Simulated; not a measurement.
`O/[C]([GaH2])=C/[SiH3]` + `OC(F)F` → `FC(F)[O][GaH2]` + `O/C=C/[SiH3]`  (ligand exchange at a Ga–C bond)

Program: an electronic-structure code. Geometries: PBE0-D4/def2-TZVP. ΔE: electronic, gas phase. CCSD(T)/CBS adds triple-zeta CCSD(T) − MP2 to the extrapolated MP2 energy (def2 sets, frozen cores). Double bonds are as drawn, so ΔE can hold a change between cis and trans. DFT in def2-TZVPP. B3LYP here is the variant with VWN-RPA as its local correlation; programs differ in this. For Ga outer-core shells are correlated without core-valence functions, which leaves a few kJ/mol of doubt a bond. Scalar relativity is left out up to krypton. One conformer a species, not always the lowest. Close contacts that the SMILES don't draw, and that count in the energies: Ga···F 2.23 Å in `FC(F)[O][GaH2]`.

(1) Is it downhill or uphill in electronic energy at CCSD(T)/CBS, and by how much? (Estimate.)

(2) What do these levels give: B3LYP-D4, ωB97M-V, revPBE, BLYP, B3LYP, r2SCAN0, MP2/def2-SVP, CCSD/def2-SVP, HF/def2-TZVPP, SCS-MP2/def2-TZVPP, CCSD/def2-TZVPP, CCSD/CBS(def2)? (Best estimate.)

Largest T1 diagnostic among the species: 0.014.

## Answers

(1) Computed: Downhill: ΔE = -21.9 kcal/mol.

(2) The program gave: B3LYP-D4 -22.5, ωB97M-V -23.6, revPBE -22.2, BLYP -23.9, B3LYP -23.9, r2SCAN0 -24.2, MP2/def2-SVP -26.8, CCSD/def2-SVP -26.3, HF/def2-TZVPP -26.3, SCS-MP2/def2-TZVPP -24.4, CCSD/def2-TZVPP -23.5, CCSD/CBS(def2) -22.0 kcal/mol.

The D4 term adds +1.4 kcal/mol with B3LYP and +0.8 kcal/mol with PBE0; it sums over pairs of atoms, weighted by their polarisabilities, and B3LYP, whose exchange is more repulsive, gets the larger term. At CCSD(T), def2-SVP lies −4.3 kcal/mol from the extrapolated value and def2-TZVPP −1.5 kcal/mol.

Wall-clock times of runs on species here (6 to 12 atoms): PBE0-D4/def2-TZVPP single point (4 runs), 1.2 to 3.3 s each; CCSD(T)/def2-SVP single point (4 runs), 1.4 to 8 s each; PBE0-D4/def2-TZVP relaxation (4 runs), 9.5 to 52 s each; PBE0-D4/def2-TZVP vibrational analysis (4 runs), 39 s to 3 min each. They ran on 2 to 4 threads of various AMD EPYC, Arm Neoverse and Intel Xeon processors (where recorded). Some hosts were shared with other jobs. The program was a development build.
